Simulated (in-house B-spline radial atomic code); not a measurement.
Ionisation energies along the 18-electron series, configuration [Ne] 3s2 3p6, as differences of self-consistent energies. NIST's values go from ground level to ground level; the uncertainty of those that are theory runs from under 0.1 % in few-electron ions to several per cent in heavy many-electron ones. Computed with a B-spline radial code for spherical atoms: non-relativistic Hartree-Fock, average of the configuration, point nuclei.

This level leaves out relativity, spin-orbit splitting included, which matters for heavy ions.

```json
{"ion": "Cf80+", "configuration after": "[Ne] 3s2 3p5", "ionisation energy (eV)": "10964.5", "IE/(q+1)² (eV)": "1.6712", "-ε less Coulomb ΔSCF (eV)": "1.0299", "tabulated value (eV)": "11300", "tabulated kind": "tabulated theory", "computed minus tabulated (eV)": "-336"}
{"ion": "Es81+", "configuration after": "[Ne] 3s2 3p5", "ionisation energy (eV)": "11224.0", "IE/(q+1)² (eV)": "1.6692", "-ε less Coulomb ΔSCF (eV)": "1.03", "tabulated value (eV)": "11570", "tabulated kind": "tabulated theory", "computed minus tabulated (eV)": "-346"}
{"ion": "Fm82+", "configuration after": "[Ne] 3s2 3p5", "ionisation energy (eV)": "11486.5", "IE/(q+1)² (eV)": "1.6674", "-ε less Coulomb ΔSCF (eV)": "1.0302", "tabulated value (eV)": "11850", "tabulated kind": "tabulated theory", "computed minus tabulated (eV)": "-364"}
{"ion": "Md83+", "configuration after": "[Ne] 3s2 3p5", "ionisation energy (eV)": "11752.0", "IE/(q+1)² (eV)": "1.6655", "-ε less Coulomb ΔSCF (eV)": "1.0304", "tabulated value (eV)": "12130", "tabulated kind": "tabulated theory", "computed minus tabulated (eV)": "-378"}
{"ion": "No84+", "configuration after": "[Ne] 3s2 3p5", "ionisation energy (eV)": "12020.5", "IE/(q+1)² (eV)": "1.6637", "-ε less Coulomb ΔSCF (eV)": "1.0305", "tabulated value (eV)": "12420", "tabulated kind": "tabulated theory", "computed minus tabulated (eV)": "-399"}
{"ion": "Lr85+", "configuration after": "[Ne] 3s2 3p5", "ionisation energy (eV)": "12292.1", "IE/(q+1)² (eV)": "1.662", "-ε less Coulomb ΔSCF (eV)": "1.0307", "tabulated value (eV)": "12710", "tabulated kind": "tabulated theory", "computed minus tabulated (eV)": "-418"}
{"ion": "Rf86+", "configuration after": "[Ne] 3s2 3p5", "ionisation energy (eV)": "?", "IE/(q+1)² (eV)": "?", "-ε less Coulomb ΔSCF (eV)": "?", "tabulated value (eV)": "?", "tabulated kind": "tabulated theory", "computed minus tabulated (eV)": "?"}
{"ion": "Db87+", "configuration after": "[Ne] 3s2 3p5", "ionisation energy (eV)": "?", "IE/(q+1)² (eV)": "?", "-ε less Coulomb ΔSCF (eV)": "?", "tabulated value (eV)": "?", "tabulated kind": "tabulated theory", "computed minus tabulated (eV)": "?"}
{"ion": "Sg88+", "configuration after": "[Ne] 3s2 3p5", "ionisation energy (eV)": "13125.0", "IE/(q+1)² (eV)": "1.657", "-ε less Coulomb ΔSCF (eV)": "1.0311", "tabulated value (eV)": "13600", "tabulated kind": "tabulated theory", "computed minus tabulated (eV)": "-475"}
{"ion": "Bh89+", "configuration after": "[Ne] 3s2 3p5", "ionisation energy (eV)": "13408.7", "IE/(q+1)² (eV)": "1.6554", "-ε less Coulomb ΔSCF (eV)": "1.0312", "tabulated value (eV)": "13900", "tabulated kind": "tabulated theory", "computed minus tabulated (eV)": "-491"}
{"ion": "Hs90+", "configuration after": "[Ne] 3s2 3p5", "ionisation energy (eV)": "?", "IE/(q+1)² (eV)": "?", "-ε less Coulomb ΔSCF (eV)": "?", "tabulated value (eV)": "?", "tabulated kind": "tabulated theory", "computed minus tabulated (eV)": "?"}
{"ion": "Mt91+", "configuration after": "[Ne] 3s2 3p5", "ionisation energy (eV)": "13985.1", "IE/(q+1)² (eV)": "1.6523", "-ε less Coulomb ΔSCF (eV)": "1.0315", "tabulated value (eV)": "14500", "tabulated kind": "tabulated theory", "computed minus tabulated (eV)": "-515"}
```

Question: Fill in the row of Rf86+.

Answer: ionisation energy (eV): 12566.7; IE/(q+1)² (eV): 1.6603; -ε less Coulomb ΔSCF (eV): 1.0308; tabulated value (eV): 13010; computed minus tabulated (eV): -443.

Question: Fill in the row of Db87+.

Answer: ionisation energy (eV): 12844.4; IE/(q+1)² (eV): 1.6586; -ε less Coulomb ΔSCF (eV): 1.0309; tabulated value (eV): 13300; computed minus tabulated (eV): -456.

Question: Fill in the row of Hs90+.

Answer: ionisation energy (eV): 13695.4; IE/(q+1)² (eV): 1.6538; -ε less Coulomb ΔSCF (eV): 1.0314; tabulated value (eV): 14200; computed minus tabulated (eV): -505.

Time and hardware: 24 timed runs behind this needed 0.02 to 0.08 s of wall time each (median 0.04 s), on one thread (processor not recorded).
